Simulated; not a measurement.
The nuclear charge of neutral copernicium is varied continuously with 112 electrons held in [Rn] 5f14 6d10 7s2 (a fixed model configuration). All-electron calculation, Dirac Kohn-Sham, BLYP, spin-unpolarised, spherical densities, finite nucleus; Fermi nuclear charge, rms radius 6.07 fm (estimated from 0.836 A^(1/3) + 0.57 fm). Program: a radial shooting solver on a logarithmic mesh with Libxc functionals. By the Hellmann-Feynman theorem dE/dZ = E(electron-nucleus)/Z, the electronic potential at the nucleus (averaged over a nucleus of fixed radius).

Z      E (hartree)  E(electron-nucleus)/Z (hartree)   HOMO  e(HOMO) (eV)  <r> HOMO (bohr)
111.8  -47124.0913                         -1166.11  6d5/2        -4.856            1.870
111.9  -47240.8219                         -1168.50  6d5/2        -5.834            1.851
112    -47357.7915                         -1170.89  6d5/2        -6.836            1.832
112.1  -47475.0008                         -1173.29  6d5/2        -7.861            1.815
112.2  -47592.4503                         -1175.70  6d5/2        -8.907            1.798
112.3  -47710.1408                         -1178.11  6d5/2        -9.975            1.782
112.4  -47828.0728                         -1180.53  6d5/2       -11.062            1.766
112.5  -47946.2470                         -1182.96  6d5/2       -12.170            1.752

The central difference of E at Z = 112 is -1170.894 hartree, to compare with the third column; the second derivative is -24 hartree.

Cost: 8 timed runs behind this took 0.21 to 0.23 s of wall time each (median 0.22 s), on one thread (processor not recorded).
